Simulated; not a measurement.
Reactions of BrH3Si, SMILES `[SiH3]Br`.

Isolated molecules relaxed with PBE0-D4/def2-TZVP; ΔE leaves out vibrations. CBS: MP2 limit from def2 TZ/QZ plus the TZ coupled-cluster correction, frozen cores. This one scheme is used for every species. Double bonds are as drawn, so ΔE can hold a change between cis and trans. Elements past krypton have def2 core potentials. For Br, In outer-core shells are correlated without core-valence functions, which leaves a few kJ/mol of doubt a bond. Scalar relativity is left out up to krypton. One conformer a species, not always the lowest.

| reaction | MP2/CBS(def2) (eV) | CCSD(T)/CBS(def2) (eV) |
| --- | --- | --- |
| `[SiH3]Br` + `[OH][AlH][SiH3]` → `[SiH3][O][AlH][SiH3]` + HBr | -0.12 | -0.16 |
| `[SiH3]Br` + `[OH][Al]([OH])[OH]` → `[OH][Al]([OH])[O][SiH3]` + HBr | -0.12 | -0.16 |
| `[SiH3]Br` + `[NH2][InH][OH]` → `[OH][InH][NH][SiH3]` + HBr | 0.35 | 0.32 |
| `[SiH3]Br` + `OC[Si]1(Cl)CS1` → `OC[SiH2]Br` + `Cl[SiH]1CS1` | 0.09 | 0.08 |
| `[SiH3]Br` + `C#CO[SiH3]` → `C#CO[SiH2]Br` + SiH₄ | -0.05 | -0.05 |
| `[SiH3]Br` + `O[SiH2]S[SiH3]` → `O[SiH2]S[SiH2][SiH3]` + HBr | 1.04 | 0.94 |
| `[SiH3]Br` + `C/C=C(\F)C=S` → `S=C[SiH2]Br` + `C/C=C\F` | 0.04 | 0.02 |
| `[SiH3]Br` + `CC1C=CS1` → `[SiH3]C1C=CS1` + `CBr` | 1.19 | 1.17 |
| `[SiH3]Br` + `CSC(C)F` → `CC(F)S[SiH3]` + `CBr` | 0.58 | 0.55 |
| `[SiH3]Br` + `O[Si](O)(F)Cl` → `O[Si](F)(Cl)O[SiH3]` + HBr | -0.08 | -0.12 |

Largest T1 diagnostic: 0.016, for `[NH2][InH][OH]`.

Wall-clock times of runs on species here (2 to 13 atoms): PBE0-D4/def2-TZVP relaxation (26 runs), 2 s to 4.9 min each on 2 to 4 threads, plus one NVIDIA H100 GPU for 3 of the runs; PBE0-D4/def2-TZVP vibrational analysis (14 runs), 3.5 s to 3 min each on 2 to 4 threads. They ran on various AMD EPYC, Arm Neoverse and Intel Xeon processors (where recorded). Some hosts and some GPUs were shared with other jobs. The program was a development build.
